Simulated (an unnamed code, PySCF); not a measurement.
System: InF, charge 0, multiplicity 3. 
Coordinates optimised at B3LYP-D3(BJ)/def2-TZVP (unnamed code):
SMILES: [In][F]
```xyz
2

In     0.0000     0.0000    -0.3080
F      0.0000     0.0000     1.6767
```
Charge 0, spin multiplicity 3.

Wanted: vertical singlet-triplet gap (E(singlet) - E(triplet); the singlet is one closed-shell determinant, which may describe it poorly; each state is the SCF solution reached for its spin), in kcal/mol. Conventions: valence correlation only, UHF/UKS for unpaired electrons, spin-orbit terms neglected. Frozen are the shells of the preceding noble gas and the d and f shells that filled before the atom's block. Elements after Kr use the def2 effective core potentials (scalar-relativistic). Basis-set limits of correlation are two-point, X^-3; Hartree-Fock from the larger set. [CCSD(T)-MP2]/basis is that difference in the basis named.

```tsv
level	program	vertical singlet-triplet gap (kcal/mol)
HF/def2-SVPD	unnamed code	-65.0
HF/def2-TZVPPD	unnamed code	-64.1
HF/def2-QZVPPD	unnamed code	…
PBE/def2-TZVPD	unnamed code	-89.1
B3LYP/def2-TZVPD	unnamed code	-91.3
PBE0/def2-TZVPD	unnamed code	…
M06-2X/def2-TZVPD	PySCF	…
CAM-B3LYP/def2-TZVPD	unnamed code	-90.3
MP2/def2-TZVPPD	unnamed code	-76.5
MP2/def2-QZVPPD	unnamed code	-77.1
RI-MP2/def2-TZVPPD	unnamed code	-76.5
RI-MP2/def2-QZVPPD	unnamed code	-77.1
RI-MP2/CBS(def2-TZVPPD,def2-QZVPPD)	unnamed code	-77.6
SCS-MP2/def2-SVPD	unnamed code	-78.8
CCSD/def2-TZVPPD	unnamed code	…
CCSD/def2-QZVPPD	unnamed code	-79.9
CCSD(T)/def2-SVPD	unnamed code	-80.2
CCSD(T)/def2-QZVPPD	unnamed code	…
RI-MP2/CBS(def2-TZVPPD,def2-QZVPPD)+[CCSD(T)-MP2]/def2-SVPD	unnamed code	-81.7
RI-MP2/CBS(def2-TZVPPD,def2-QZVPPD)+[CCSD(T)-MP2]/def2-TZVPPD	unnamed code	-80.9
CCSD(T)/CBS(def2-TZVPPD,def2-QZVPPD)	unnamed code	-80.3
```

Question: Some entries are withheld; supply them.

Answer: 
- HF/def2-QZVPPD, vertical singlet-triplet gap (kcal/mol): -63.9
- PBE0/def2-TZVPD, vertical singlet-triplet gap (kcal/mol): -85.8
- M06-2X/def2-TZVPD, vertical singlet-triplet gap (kcal/mol): -84.3
- CCSD/def2-TZVPPD, vertical singlet-triplet gap (kcal/mol): -79.8
- CCSD(T)/def2-QZVPPD, vertical singlet-triplet gap (kcal/mol): -80.0
